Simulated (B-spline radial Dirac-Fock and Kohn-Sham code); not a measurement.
# Sg³³⁺: scattering cross sections and density moments

System: the Sg³³⁺ ion, [Xe] 4f14 5d5 (predicted ground configuration).

Input file task.json (cfg lists n, l and occupation; rrms is the nuclear radius in fm):

```json
{"items": [{
  "Z": 106,
  "q": 33,
  "cfg": [[1, 0, 2], [2, 0, 2], [2, 1, 6], [3, 0, 2], [3, 1, 6], [3, 2, 10], [4, 0, 2], [4, 1, 6], [4, 2, 10], [4, 3, 14], [5, 0, 2], [5, 1, 6], [5, 2, 5]],
  "A": 269,
  "rrms": 5.9666,
  "do": ["scatter"],
  "s": [0.0, 0.04, 0.05, 0.06, 0.07, 0.09, 0.11, 0.14, 0.17, 0.22, 0.27, 0.34, 0.42, 0.53, 0.66, 0.82, 1.02, 1.28, 1.59, 1.99, 2.48, 3.09, 3.86],
  "pz": [0, 0.1, 0.14, 0.2, 0.29, 0.42, 0.6, 0.86, 1.2, 1.8, 2.5, 3.6, 5.1, 7.4, 11.0, 15.0, 22.0, 31.0, 44.0, 63.0, 90.0],
  "hv_scatter": [2000, 8047.8, 10000, 17479.3, 30000, 200000, 500000, 1000000]
}]}
```

Launch: `python xray_run.py task.json out`

These are calculated numbers from a radial atomic solver; the model is Dirac-Fock orbitals of the configuration average with a finite nucleus.

| Property | Result |
| --- | --- |
| Sum of ⟨r⟩ | 18.39 bohr |
| Sum of ⟨r²⟩ | 7.449 bohr² |
| Sum of ⟨1/r⟩ | 998.85 per bohr |
| Langevin diamagnetic susceptibility | -5.90 × 10⁻⁶ cm³/mol |
| Lamb shielding (α²/3)Σ⟨1/r⟩ | 17730 ppm |

Coherent scattering is the Thomson cross section weighted by f₀², without anomalous dispersion; incoherent scattering is Klein-Nishina weighted by S. The Lamb formula is the non-relativistic shielding expression. Electron correlation is left out. A dash stands where the photon energy is too low for the impulse approximation behind that column.

```tsv
hν (keV)	coherent (b)	incoherent (b)	incoherent per electron (b)
2	3477	–	–
8.0478	2703	4.376	0.0599
10	2404	5.895	0.0808
17.4793	1528	11.12	0.152
30	819.8	17.02	0.233
200	43.24	25.68	0.352
500	8.309	20.07	0.275
1000	2.254	15.09	0.207
```

Incoherent scattering overtakes coherent scattering between 200 and 500 keV.
